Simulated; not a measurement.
`[CH3][SnH]([F])[Cl]` + `CCO` → `CC[O][SnH]([CH3])[F]` + HCl  (ligand exchange at the Sn–Cl bond)

Gas-phase electronic energies from the program, PBE0-D4/def2-TZVP geometries. CCSD(T)/CBS is the MP2 limit (def2-TZVPP, def2-QZVPP) plus CCSD(T) − MP2 in def2-TZVPP, frozen cores. This one scheme is used for every species. DFT in def2-TZVPP. B3LYP here is the variant with VWN-RPA as its local correlation; programs differ in this. def2 core potentials past Kr. For Sn outer-core shells are correlated without core-valence functions, which leaves a few kJ/mol of doubt a bond. Each species was taken in one conformer, which may not be the lowest.

`[CH3][SnH]([F])[Cl]`:

Cartesian coordinates in Å:
```
C -1.113 0.449 0.072
Sn 0.860 -0.250 -0.224
F 1.940 0.655 1.078
Cl 0.967 -2.486 0.386
H -1.386 0.259 1.109
H -1.155 1.519 -0.131
H -1.796 -0.081 -0.591
H 1.683 -0.066 -1.698
```

`CCO`:

Cartesian coordinates in Å:
```
C -0.660 -0.490 -0.399
C 0.158 0.368 0.543
O 1.549 0.259 0.316
H -1.725 -0.419 -0.162
H -0.357 -1.536 -0.327
H -0.530 -0.168 -1.437
H 0.005 0.047 1.576
H -0.167 1.416 0.479
H 1.727 0.523 -0.590
```

`CC[O][SnH]([CH3])[F]`:

Z-matrix (Å, degrees):
```
C
C 1 1.514
H 1 1.092 2 110.7
H 1 1.093 2 110.5 3 -120.1
H 1 1.094 2 111.5 3 120.6
O 2 1.412 1 113.2 3 -55.6
H 2 1.096 1 109.6 3 62.9
H 2 1.098 1 109.9 3 -179.9
Sn 6 1.952 2 123.2 1 -67.3
C 9 2.113 6 105.2 2 -159.8
F 9 1.930 6 103.8 2 -46.2
H 9 1.705 6 112.7 2 65.5
H 10 1.090 9 108.6 6 -30.0
H 10 1.089 9 111.0 6 -150.9
H 10 1.090 9 108.1 6 88.7
```

HCl:

Z-matrix (Å, degrees):
```
Cl
H 1 1.279
```

**Question.** Is it downhill or uphill in electronic energy at CCSD(T)/CBS, and by how much? (Best estimate.)

**Answer.** Computed: Uphill: ΔE = +65.0 kJ/mol.

**Question.** What do these levels give: PBE-D4, r2SCAN-D4, PBE0-D4, B3LYP-D4, ωB97X-V, r2SCAN, MP2/def2-TZVPP, CCSD/def2-TZVPP, HF/def2-QZVPP, MP2/def2-QZVPP, SCS-MP2/def2-QZVPP, MP2/CBS(def2)? (Estimate.)

**Answer.** The program gave: PBE-D4 70.0, r2SCAN-D4 71.4, PBE0-D4 75.3, B3LYP-D4 69.0, ωB97X-V 69.4, r2SCAN 73.0, MP2/def2-TZVPP 64.1, CCSD/def2-TZVPP 65.7, HF/def2-QZVPP 85.8, MP2/def2-QZVPP 65.4, SCS-MP2/def2-QZVPP 65.8, MP2/CBS(def2) 66.4 kJ/mol.

Largest T1 diagnostic among the species: 0.013.

The D4 term adds −7.0 kJ/mol with B3LYP and −4.2 kJ/mol with PBE0; it sums over pairs of atoms, weighted by their polarisabilities, and B3LYP, whose exchange is more repulsive, gets the larger term. From PBE to PBE0 (25 % exact exchange), in def2-TZVPP and without D4, ΔE moves by +4.9 kJ/mol. In def2-TZVPP, CCSD(T) changes the Hartree–Fock value by −23.5 kJ/mol (the triples alone add −3.1 kJ/mol) and MP2 changes it by −22.0 kJ/mol.

Wall-clock times of runs on species here (2 to 15 atoms): CCSD(T)/def2-QZVPP single point, 0.95 s on 2 threads; PBE0-D4/def2-TZVPP single point (4 runs), 0.2 to 9 s each on 2 to 4 threads, plus one NVIDIA H100 GPU for one of the runs; r2SCAN-D4/def2-TZVPP single point (4 runs), 0.6 to 6.5 s each on 2 to 4 threads, plus one NVIDIA H100 GPU for one of the runs; wB97X-V/def2-TZVPP single point (4 runs), 0.6 to 11 s each on 2 to 4 threads, plus one NVIDIA H100 GPU for one of the runs; PBE0-D4/def2-TZVP relaxation (4 runs), 0.65 to 73 s each on 2 to 4 threads, plus one NVIDIA H100 GPU for one of the runs; PBE0-D4/def2-TZVP vibrational analysis (3 runs), 1.5 to 67 s each on 2 to 4 threads. They ran on AMD EPYC 7R13 or Intel Xeon Platinum 8488C (where recorded). Some hosts and some GPUs were shared with other jobs. The program was a development build.
